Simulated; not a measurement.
Program: an electronic-structure code. Geometries: PBE0-D4/def2-TZVP. ΔE: electronic, gas phase. CCSD(T)/CBS is the MP2 limit (def2-TZVPP, def2-QZVPP) plus CCSD(T) − MP2 in def2-TZVPP, frozen cores. Functionals use def2-TZVPP. Each species was taken in one conformer, which may not be the lowest. Close contacts that the SMILES don't draw, and that count in the energies: Cl···B 2.14 Å in `S[SiH2]BCCl`.

`BS[SiH](C)Cl` → `S[SiH2]BCCl`  (isomerisation)

`BS[SiH](C)Cl`:

Z-matrix (Å, degrees):
```
Si
S 1 2.153
Cl 1 2.056 2 106.6
C 1 1.852 2 111.5 3 -119.2
H 1 1.480 2 108.9 3 115.9
B 2 1.773 1 97.3 3 -169.1
H 4 1.092 1 110.4 2 58.0
H 4 1.092 1 110.2 2 -62.1
H 4 1.093 1 110.1 2 178.0
H 6 1.192 2 117.3 1 -178.5
H 6 1.196 2 121.4 1 1.6
```

`S[SiH2]BCCl`:

Cartesian coordinates in Å:
```
S 2.150 0.939 -0.677
Si 0.980 0.377 1.044
B -0.763 -0.478 0.526
C -0.988 -0.950 -0.941
Cl -1.705 0.735 -0.960
H 1.219 1.771 -1.174
H 0.809 1.546 1.951
H 1.853 -0.611 1.738
H -1.605 -0.731 1.335
H -1.784 -1.646 -1.191
H -0.165 -0.952 -1.651
```

```csv
level,ΔE (kJ/mol)
r2SCAN-D4,266.2
PBE,249.1
```

Problem. What does CCSD(T)/CBS give? (Estimate.)

Solution. Computed: +266.3 kJ/mol. The listed levels differ from it by -0.1, -17.2 kJ/mol.

Largest T1 diagnostic among the species: 0.012.

From PBE to PBE0 (25 % exact exchange), in def2-TZVPP and without D4, ΔE moves by +8.7 kJ/mol. In def2-TZVPP, CCSD(T) changes the Hartree–Fock value by −24.2 kJ/mol (the triples alone add −3.5 kJ/mol) and MP2 changes it by −12.7 kJ/mol.

CCSD(T)/CBS has its own doubt, a few kJ/mol and more with outer-core shells, so smaller differences from it don't rank the levels.

Wall times of runs on species here (11 atoms): PBE0-D4/def2-TZVPP single point (2 runs), 3.5 to 4.4 s each; MP2/def2-QZVPP single point (2 runs), 21 to 30 s each; PBE0-D4/def2-TZVP relaxation (2 runs), 27 to 45 s each; CCSD(T)/def2-TZVPP single point (2 runs), 2.4 to 3.3 min each. They ran on 4 threads of Arm Neoverse V1 or Arm Neoverse V2. The hosts were shared, so the times are rough. The program was a development build.
